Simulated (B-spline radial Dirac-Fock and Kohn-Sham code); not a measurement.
## Cross section and asymmetry of the 5d5/2 subshell of Pa⁴⁺

System: protactinium as Pa⁴⁺ in the configuration [Rn] 5f1. The computed 5d5/2 threshold is 137.7 eV; without correlation, outer thresholds are uncertain by 1 to 2 eV. With an open shell the threshold is an average over the terms of the final ion.

The run's input, task.json:

```json
{"items": [{
  "Z": 91,
  "q": 4,
  "cfg": [[1, 0, 2], [2, 0, 2], [2, 1, 6], [3, 0, 2], [3, 1, 6], [3, 2, 10], [4, 0, 2], [4, 1, 6], [4, 2, 10], [4, 3, 14], [5, 0, 2], [5, 1, 6], [5, 2, 10], [5, 3, 1], [6, 0, 2], [6, 1, 6]],
  "A": 231,
  "rrms": 5.6995,
  "do": ["binding", "quiet", "photo", "scan"],
  "hv": [60, 100, 400, 600, 1486.9, 1650.0, 1920.0, 1970.0, 2270.0, 2860.0, 6000, 8047.8, 16600.0, 17300.0, 59700.0, 80000]
}]}
```

Run with: `python xray_run.py task.json out`

Method: Dirac-Hartree-Slater photoionisation with all multipoles and Dirac-Fock thresholds. Computed with an atomic code on a B-spline grid. Interchannel coupling and autoionising resonances are not included, so magnitudes near threshold are approximate.

```tsv
kinetic energy (eV)	σ (Mb)	β
1.5	1.60	0.75
2.3	1.56	0.86
3.7	1.49	1.00
5.7	1.40	1.16
9.0	1.27	1.34
14.0	1.07	1.54
21.9	0.843	1.73
34.2	0.581	1.82
53.5	0.347	1.60
83.7	0.199	0.66
130.9	0.146	-0.52
204.6	0.147	-0.53
319.9	0.149	0.08
```

The cross section has a minimum of 0.14 Mb near 164 eV kinetic energy, a Cooper minimum, where a dipole matrix element changes sign; it needs a radial node in the bound orbital. It is largest at the lowest energy, 1.60 Mb. β ranges from -0.67 (at 163.6 eV) to 1.82.
